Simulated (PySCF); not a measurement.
C4H9FSi, SMILES C[SiH](C)/C=C\F. Atoms are numbered in the order given.

```xyz
15

C     -1.2402     0.5096     1.5451
Si    -0.9006    -0.5044     0.0000
C     -1.2402     0.5096    -1.5451
C      0.8834    -1.1042     0.0000
C      1.9303    -0.2851     0.0000
F      1.7888     1.0463     0.0000
H     -2.2798     0.8726     1.5606
H     -1.0702    -0.0859     2.4550
H     -0.5685     1.3813     1.5771
H     -1.7660    -1.7276     0.0000
H     -0.5685     1.3813    -1.5771
H     -2.2798     0.8726    -1.5606
H     -1.0702    -0.0859    -2.4550
H      1.1254    -2.1717     0.0000
H      2.9881    -0.5708     0.0000
```

Geometry: PBE0-D3(BJ)/def2-SVP. The structure was generated by enumeration; whether it is a known compound was not checked. One conformer was computed; it need not be the lowest.

Computed with CAM-B3LYP/def2-TZVP (PySCF).

ESP charges are fitted to the potential on shells at 1.4 to 2.0 van der Waals radii. Atomic charges (e):

```tsv
atom	meta-Löwdin	ESP fit	IAO	Löwdin	Mulliken
C1	-0.59	-0.83	-0.72	-0.44	-0.47
Si2	0.83	1.09	1.00	0.29	0.40
C3	-0.59	-0.83	-0.72	-0.44	-0.47
C4	-0.43	-0.67	-0.51	-0.29	-0.32
C5	0.19	0.19	0.18	-0.30	0.09
F6	-0.28	-0.18	-0.29	0.16	-0.21
H7	0.12	0.18	0.15	0.13	0.13
H8	0.12	0.18	0.15	0.13	0.13
H9	0.13	0.21	0.15	0.13	0.14
H10	-0.13	-0.24	-0.16	-0.03	-0.06
H11	0.13	0.21	0.15	0.13	0.14
H12	0.12	0.18	0.15	0.13	0.13
H13	0.12	0.18	0.15	0.13	0.13
H14	0.14	0.20	0.17	0.15	0.13
H15	0.12	0.12	0.15	0.13	0.13
```

**Question.** Give the Mayer and Wiberg (Löwdin basis) orders of the bonds. (An estimate is asked for; the answer gives what the named calculation found.)

**Answer.** 
```json
[
 {"bond": "C1–Si2", "Mayer": "0.98", "Wiberg": "1.18"},
 {"bond": "Si2–C3", "Mayer": "0.98", "Wiberg": "1.18"},
 {"bond": "Si2–C4", "Mayer": "0.90", "Wiberg": "1.04"},
 {"bond": "C4–C5", "Mayer": "1.88", "Wiberg": "2.15"},
 {"bond": "C5–F6", "Mayer": "1.02", "Wiberg": "1.74"},
 {"bond": "C1–H7", "Mayer": "0.96", "Wiberg": "0.90"},
 {"bond": "C1–H8", "Mayer": "0.96", "Wiberg": "0.90"},
 {"bond": "C1–H9", "Mayer": "0.95", "Wiberg": "0.90"},
 {"bond": "Si2–H10", "Mayer": "0.98", "Wiberg": "0.88"},
 {"bond": "C3–H11", "Mayer": "0.95", "Wiberg": "0.90"},
 {"bond": "C3–H12", "Mayer": "0.96", "Wiberg": "0.90"},
 {"bond": "C3–H13", "Mayer": "0.96", "Wiberg": "0.90"},
 {"bond": "C4–H14", "Mayer": "0.93", "Wiberg": "0.83"},
 {"bond": "C5–H15", "Mayer": "0.99", "Wiberg": "0.88"}
]
```
